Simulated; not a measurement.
Reactions of C$_{9}$H$_{16}$ (`CCCC#CCCCC`).

Gas-phase electronic energies from the program, PBE0-D4/def2-TZVP geometries. CCSD(T)/CBS adds triple-zeta CCSD(T) − MP2 to the extrapolated MP2 energy (def2 sets, frozen cores). This one scheme is used for every species. DFT in def2-TZVPP. Each species was taken in one conformer, which may not be the lowest.

```csv
reaction,PBE0-D4 (kcal/mol),B2PLYP (kcal/mol),HF/CBS(def2) (kcal/mol),RPA@PBE/def2-TZVPP (kcal/mol),CCSD(T)/CBS(def2) (kcal/mol)
`CCCC#CCCCC` + `COC(=O)O` → `CCCOC(=O)OC` + `CC#CCCC`,8.0,6.4,4.5,7.1,8.2
`CCCC#CCCCC` + H₂ → `CCC#CCCC` + `CC`,-14.2,-16.2,-20.3,-13.2,-13.2
`CCCC#CCCCC` + H–F → `CCCCF` + `C#CCCC`,14.8,11.7,7.3,12.4,15.0
`CCCC#CCCCC` + `CC(C)(C)C` → `CCCCC(C)(C)C` + `C#CCCCC`,7.6,7.3,7.8,5.4,5.5
```

Largest T1 diagnostic: 0.014, for `COC(=O)O`.

Wall-clock times of runs on species here: PBE0-D4/def2-TZVP vibrational analysis (8 runs), 0.15 s to 3.5 min each. They ran on 2 to 4 threads of various AMD EPYC and Arm Neoverse processors (where recorded), plus one NVIDIA H100 GPU for 2 of the runs. Some shared hosts and GPUs; development build.
